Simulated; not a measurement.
Which is lower?

The two ends of one reaction step of C$_{2}$H$_{10}$OSi, singlet (PBE0-D4/def2-TZVP).

A:

| atom | x (Å) | y (Å) | z (Å) |
| --- | --- | --- | --- |
| Si1 | -1.0620 | 0.5718 | 0.2212 |
| C2 | 0.4729 | -0.2020 | -0.4931 |
| C3 | 0.5700 | -0.0389 | -2.0081 |
| H4 | -2.2857 | -0.0359 | -0.3811 |
| H5 | -1.1030 | 2.0333 | -0.0811 |
| O6 | -1.0272 | 0.3151 | 1.8542 |
| H7 | 1.5955 | -1.3339 | 3.0827 |
| H8 | 0.9859 | -0.9603 | 2.8635 |
| H9 | 1.3418 | 0.2461 | 0.0004 |
| H10 | 0.4803 | -1.2618 | -0.2171 |
| H11 | 0.5874 | 1.0150 | -2.2982 |
| H12 | 1.4780 | -0.5006 | -2.4028 |
| H13 | -0.2794 | -0.5025 | -2.5171 |
| H14 | -1.7544 | 0.6548 | 2.3763 |

B:

```tsv
atom	x (Å)	y (Å)	z (Å)
Si1	-1.2213	0.2944	1.6121
C2	1.4330	-0.7441	-0.7250
C3	0.8870	0.0379	-1.9063
H4	-1.7799	-0.4446	0.4464
H5	-0.4640	1.4656	1.0908
O6	-2.4072	0.7585	2.6585
H7	1.6723	-0.0852	0.1137
H8	-0.3208	-0.5877	2.3876
H9	2.3483	-1.2794	-0.9881
H10	0.7133	-1.4865	-0.3706
H11	1.6080	0.7778	-2.2615
H12	0.6511	-0.6211	-2.7452
H13	-0.0285	0.5726	-1.6417
H14	-3.0912	1.3421	2.3292
```

Computed with an electronic-structure code (basis: def2-TZVPP); correlated methods freeze the cores. B3LYP uses VWN-RPA correlation.

(1) Which structure is lower at CCSD(T), and by how much? (Judge from chemistry; the value comes from the calculation.)

T1 diagnostic: at most 0.010.

Results:

(1) The calculation gives: B, by 26.5 kJ/mol (electronic energy, against the other). By their contacts, A is a complex of C₂H₈OSi (CC[SiH2]O) + H₂ and B is a complex of SiH₄O ([OH][SiH3]) + C₂H₆ (CC).

All methods give the same order:

| method | E(B) − E(A) (kJ/mol) |
| --- | --- |
| SPW92 | -19.5 |
| PBE-D4 | -20.7 |
| BLYP-D4 | -23.3 |
| r2SCAN-D4 | -22.2 |
| B97M-V | -27.8 |
| PBE0-D4 | -23.9 |
| B3LYP-D4 | -26.6 |
| r2SCAN0-D4 | -24.7 |
| BHLYP-D4 | -31.2 |
| CAM-B3LYP-D4 | -29.0 |
| wB97X-V | -26.2 |
| wB97M-V | -23.4 |
| B2PLYP | -28.8 |
| PBE-QIDH | -25.0 |
| RPA on PBE | -28.7 |
| HF | -45.9 |
| MP2 | -21.3 |
| CCSD | -30.3 |
| CCSD(T) | -26.5 |

Labels in which every atom is bracketed show which atoms are joined, not bond orders.

For scale, one of the runs: CCSD(T)/def2-TZVPP, 275 basis functions, launched by `dft run in.yaml --threads 8 --pin off --events-out ev --progress --plain --max-ram 19148MiB`. Hardware: 8 CPU threads of an AMD EPYC 7R43, shared host. Wall time 69 s; peak host memory 7.5 GiB.
